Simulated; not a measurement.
`CCCC1CCCCC1` + `BO` → `BOCCC` + `C1CCCCC1`  (substitution at a C–C bond)

Isolated molecules relaxed with PBE0-D4/def2-TZVP; ΔE leaves out vibrations. CCSD(T)/CBS is the MP2 limit (def2-TZVPP, def2-QZVPP) plus CCSD(T) − MP2 in def2-TZVPP, frozen cores. This one scheme is used for every species. Functionals use def2-TZVPP. B3LYP here is the variant with VWN-RPA as its local correlation; programs differ in this. One conformer a species, not always the lowest.

| level | ΔE (kcal/mol) |
| --- | --- |
| B3LYP-D4 | 12.8 |
| B2PLYP | 12.1 |
| r2SCAN | 12.6 |
| HF/CBS(def2) | 9.3 |

What does CCSD(T)/CBS give? (An estimate is asked.)

Computed: +15.1 kcal/mol. The listed levels differ from it by -2.3, -3.0, -2.5, -5.8 kcal/mol.

Largest T1 diagnostic among the species: 0.014.

In def2-TZVPP, CCSD(T) changes the Hartree–Fock value by +5.5 kcal/mol (the triples alone add +0.6 kcal/mol) and MP2 changes it by +7.5 kcal/mol. From PBE to PBE0 (25 % exact exchange), in def2-TZVPP and without D4, ΔE moves by +1.0 kcal/mol. The D4 term adds +3.2 kcal/mol with B3LYP and +2.0 kcal/mol with PBE0; it sums over pairs of atoms, weighted by their polarisabilities, and B3LYP, whose exchange is more repulsive, gets the larger term.

CCSD(T)/CBS has its own doubt, a few kJ/mol and more with outer-core shells, so smaller differences from it don't rank the levels.

Wall-clock times of runs on species here (5 to 27 atoms): PBE0-D4/def2-TZVPP single point (4 runs), 0.65 to 17 s each on 2 to 4 threads, plus one NVIDIA H100 GPU for 2 of the runs; CCSD(T)/def2-QZVPP single point, 37 s on 2 threads. They ran on AMD EPYC 7R13 or Arm Neoverse V2 (where recorded). Some hosts and some GPUs were shared, and the program was a development build.
